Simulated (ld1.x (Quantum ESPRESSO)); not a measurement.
# Ranking RRKJ potentials for At

All share these settings but for the change named:

```
Element                 : At
Generator               : ld1.x (Quantum ESPRESSO) 7.5
Type                    : norm-conserving RRKJ (Kleinman–Bylander form)
Functional              : LDA (PZ)
Relativity              : fully relativistic
Frozen core             : [Xe] 4f14
Valence charge          : 17
Reference configuration : 5d10 6s1.5 6p5.5
Partial waves           : 6p (bound): rc 1.75 bohr; 5d (bound): rc 1.85 bohr; 6s (bound): rc 1.65 bohr
Local potential         : the s channel
Core correction         : none
```

Open shells are filled in proportion to 2j + 1 (rel_dist='average').

Test errors are all-electron minus pseudo excitation energies from the reference, over 5d10 6s2 6p5; 5d10 6s2 6p4; 5d10 6s2 6p3; 5d10 6s1 6p6; 5d10 6s2 6p4.5; 5d10 6s2 6p2; 5d10 6s2 6p1. None of these files shows a bound ghost.

The base gives 59.6 meV.

Of 7 variants that were run, those that failed, showed a ghost or another fault, or gave nearly equal values are left out.

A variant can come out equal or close to the base, since the largest error may sit in a test that the change hardly touches while other tests move.

Problem. Rank these variants by their largest absolute test error, smallest first.
A. wave 5d (bound): rc 1.85 bohr becomes 5d (bound): rc 2.56 bohr
B. wave 5d (bound): rc 1.85 bohr becomes 5d (bound): rc 2.04 bohr
C. wave 5d (bound): rc 1.85 bohr becomes 5d (bound): rc 2.70 bohr
D. wave 5d (bound): rc 1.85 bohr becomes 5d (bound): rc 2.24 bohr

Solution. A (13.0 meV), C (23.4 meV), D (46.0 meV), B (56.7 meV).

Timing: 5 timed runs behind this needed 1.9 s of wall time each, on one thread (processor not recorded).
